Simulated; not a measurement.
Reaction (isomerisation): `N[CH]1[CH2][Al]1[F]` → `C[C]1(F)[NH][AlH]1`

Isolated molecules relaxed with PBE0-D4/def2-TZVP; ΔE leaves out vibrations. CCSD(T)/CBS is the MP2 limit (def2-TZVPP, def2-QZVPP) plus CCSD(T) − MP2 in def2-TZVPP, frozen cores. Functionals use def2-TZVPP. B3LYP here is the variant with VWN-RPA as its local correlation; programs differ in this. One conformer a species, not always the lowest.

| level | ΔE (eV) |
| --- | --- |
| r2SCAN-D4 | 1.05 |
| ωB97M-V | 1.04 |
| B2PLYP | 1.11 |
| B3LYP | 1.07 |
| HF/def2-TZVPP | 1.02 |
| SCS-MP2/def2-TZVPP | 1.15 |
| HF/def2-QZVPP | 1.03 |
| MP2/def2-QZVPP | 1.23 |

Task: What does CCSD(T)/CBS give? (An estimate is asked.)

Result: The calculation gave: +1.14 eV. The listed levels differ from it by -0.09, -0.10, -0.03, -0.07, -0.12, 0.01, -0.11, 0.09 eV.

Largest T1 diagnostic among the species: 0.014.

In def2-TZVPP, CCSD(T) changes the Hartree–Fock value by +0.10 eV (the triples alone add −0.01 eV) and MP2 changes it by +0.19 eV.

CCSD(T)/CBS has its own doubt, a few kJ/mol and more with outer-core shells, so smaller differences from it don't rank the levels.

Wall-clock times of runs on species here (10 atoms): PBE0-D4/def2-TZVPP single point (2 runs), 2.1 to 2.2 s each; CCSD(T)/def2-TZVPP single point (2 runs), 93 s each. They ran on 4 threads of Arm Neoverse V2. The hosts were shared with other jobs. The program was a development build.
